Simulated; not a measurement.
Values are calculated unless marked as measured or tabulated.
All-electron atom: Hg4+ in [Xe] 4f14 5d8.

Level of theory: scalar-relativistic Kohn-Sham, LDA (Slater exchange, Perdew-Wang correlation), spin-unpolarised, spherical densities, point nucleus (a radial shooting solver on a logarithmic mesh with Libxc functionals).

Energy parts (eV):
part                       energy
total                  -533552.76
kinetic                 598984.49
electron-nucleus      -1325771.19
Hartree                 202972.60
exchange-correlation     -9738.67

Orbitals (lengths in bohr, moments of r in powers of bohr; r(max) is where P^2 peaks):
orbital  occ.  eigenvalue (eV)   r(max)
1s          2        -83173.46  0.01023
2s          2        -14784.66  0.05917
2p          6        -12759.44  0.04907
3s          2        -3547.262   0.1668
3p          6        -2962.314   0.1665
3d         10        -2346.383   0.1355
4s          2        -819.2271   0.3758
4p          6        -627.4099   0.3959
4d         10        -399.9319   0.4028
5s          2        -169.0981   0.8253
4f         14        -147.5194   0.3658
5p          6        -116.7451   0.9237
5d          8         -57.5088    1.133
6s          0         -46.1902    1.927
6p          0         -34.4376    2.290
6d          0         -21.1475    3.155
5f          0         -18.2924    2.487

The highest occupied level is 5d at -57.509 eV. For comparison, the ionisation energy in NIST's Atomic Spectra Database is 61.2 eV (measured). In exact Kohn-Sham theory the highest level is minus the ionisation energy, but local and semilocal functionals leave it too shallow, through self-interaction and a potential that decays too fast; potentials with the right tail come closer.

Beside tabulated values, note that spin-unpolarised runs miss the spin-polarisation part of the exchange energy of open shells.

The run behind this took 0.22 s of wall time on one thread of Arm Neoverse N1. The host was shared with other jobs.
